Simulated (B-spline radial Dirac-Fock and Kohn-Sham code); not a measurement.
## Subshell cross sections of Ra⁷⁺, photon energy 1000 eV

System: Ra⁷⁺ in the configuration [Xe] 4f14 5d10 6s2 6p1.

The run's input, task.json:

```json
{"items": [{
  "Z": 88,
  "q": 7,
  "cfg": [[1, 0, 2], [2, 0, 2], [2, 1, 6], [3, 0, 2], [3, 1, 6], [3, 2, 10], [4, 0, 2], [4, 1, 6], [4, 2, 10], [4, 3, 14], [5, 0, 2], [5, 1, 6], [5, 2, 10], [6, 0, 2], [6, 1, 1]],
  "A": 226,
  "rrms": 5.7211,
  "do": ["binding", "quiet", "photo"],
  "hv": [40.81, 196.0, 222.0, 400, 800, 899.0, 1000, 4120.0, 5414.7, 16200.0, 17479.3, 19400.0, 68100.0, 100000, 136000.0, 200000]
}]}
```

Run with: `python xray_run.py task.json out`

Model: a relativistic central-field model (Hartree-Slater potential of the initial state, Latter tail, multipole expansion of the photon field, Dirac-Fock thresholds). Program: an atomic code on a B-spline grid. The asymmetry parameter β is from the dipole term alone. Kinetic energies are from the vacuum level. Open shells are spread statistically over j, without multiplet splitting.

The last column is dσ/dΩ = σ/(4π) · [1 + β P₂(cos θ)] at θ = 0° from the polarisation vector of linearly polarised light.

```csv
subshell,electrons,binding (eV),kinetic (eV),σ (kb),β,dσ/dΩ (kb/sr)
4p3/2,4,976.8,23.24,162,-0.21,10.2
4d3/2,4,733.3,266.7,214,0.09,18.6
4d5/2,6,700.0,300.0,341,0.45,39.5
4f5/2,6,378.9,621.1,615,0.77,86.8
4f7/2,8,371.0,629.0,794,0.80,114
5s,2,347.6,652.4,16.4,1.66,3.47
5p1/2,2,289.0,711.0,13.4,1.15,2.29
5p3/2,4,249.8,750.2,46.6,1.16,8.00
5d3/2,4,161.3,838.7,45.9,0.86,6.80
5d5/2,6,155.7,844.3,69.6,1.11,11.7
6s,2,111.8,888.2,4.19,1.71,0.903
6p1/2,0.33,96.31,903.7,0.553,1.30,0.101
6p3/2,0.67,88.21,911.8,1.85,1.25,0.332
```

Branching ratios of the spin-orbit partners (statistical value in brackets): 4d 1.60 (1.50), 4f 1.29 (1.33), 5p 3.48 (2.00), 5d 1.52 (1.50), 6p 3.34 (2.00).

Values without a named source are computed, but for edge energies of neutral atoms, which are taken from tables.
